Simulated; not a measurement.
Species: Rf2+. Configuration: [Hg] 5f14 6p4 7s2 6d2 (not the ground configuration). All-electron calculation, non-relativistic Kohn-Sham, PBEsol, spin-polarised, spherical densities, point nucleus; open shells are filled with parallel spins first (spin-orbit coupling, left out, can overturn this in heavy ions); relativity is left out, which matters for an element this heavy. Program: a radial shooting solver on a logarithmic mesh with Libxc functionals.

Local quantities along the radius. ELF = 1/(1 + alpha^2) is the electron localisation function; alpha = (tau - tau_W)/tau_unif compares the Pauli kinetic energy density with that of the uniform gas (summed over spins); r v_xc is r times the local exchange-correlation potential of spin up (hartree bohr); s = |grad rho|/(2 (3 pi^2)^(1/3) rho^(4/3)) is the reduced gradient.

| r (bohr) | ELF | alpha | r v_xc | s |
|---|---|---|---|---|
| 0.0006636 | 0.999 | 0.02486 | -0.07858 | 0.3768 |
| 0.0009139 | 0.999 | 0.02666 | -0.09935 | 0.3833 |
| 0.001259 | 0.999 | 0.02936 | -0.1268 | 0.3925 |
| 0.001733 | 0.999 | 0.03354 | -0.1623 | 0.4053 |
| 0.002387 | 0.998 | 0.04031 | -0.2074 | 0.4234 |
| 0.003287 | 0.997 | 0.05194 | -0.2625 | 0.4492 |
| 0.004527 | 0.995 | 0.07365 | -0.3266 | 0.4860 |
| 0.006234 | 0.986 | 0.1186 | -0.3953 | 0.5377 |
| 0.008585 | 0.952 | 0.2240 | -0.4604 | 0.6055 |
| 0.01182 | 0.804 | 0.4932 | -0.5107 | 0.6693 |
| 0.01628 | 0.468 | 1.067 | -0.5439 | 0.6341 |
| 0.02242 | 0.343 | 1.383 | -0.6000 | 0.4028 |
| 0.03088 | 0.559 | 0.8887 | -0.7421 | 0.2629 |
| 0.04252 | 0.701 | 0.6523 | -0.8831 | 0.3422 |
| 0.05856 | 0.514 | 0.9716 | -0.9417 | 0.4157 |
| 0.08064 | 0.415 | 1.187 | -1.024 | 0.2576 |
| 0.111 | 0.648 | 0.7369 | -1.220 | 0.2677 |
| 0.1529 | 0.477 | 1.047 | -1.242 | 0.3950 |
| 0.2106 | 0.450 | 1.105 | -1.343 | 0.1821 |
| 0.29 | 0.715 | 0.6318 | -1.522 | 0.3514 |
| 0.3994 | 0.302 | 1.520 | -1.270 | 0.5410 |
| 0.55 | 0.565 | 0.8768 | -1.427 | 0.1724 |
| 0.7575 | 0.647 | 0.7388 | -1.495 | 0.4375 |
| 1.043 | 0.379 | 1.279 | -1.298 | 0.5851 |
| 1.437 | 0.473 | 1.056 | -1.244 | 0.6670 |
| 1.978 | 0.325 | 1.441 | -1.056 | 0.9884 |
| 2.724 | 0.246 | 1.751 | -0.8652 | 0.9462 |
| 3.752 | 0.683 | 0.6813 | -0.7416 | 1.525 |
| 5.167 | 0.821 | 0.4677 | -0.4517 | 4.036 |
| 7.115 | 0.571 | 0.8675 | -0.2388 | 15.55 |

On this mesh the ELF has minima near r = 0.022, 0.069, 0.18, 0.47, 1.0, 2.3 bohr, which separate the shells, and maxima near 0.043 (0.70), 0.11 (0.65), 0.29 (0.71), 0.65 (0.70), 1.4 (0.47), 5.2 (0.82).

The run behind this took 0.29 s of wall time on one thread of Arm Neoverse V2. The host was shared with other jobs.
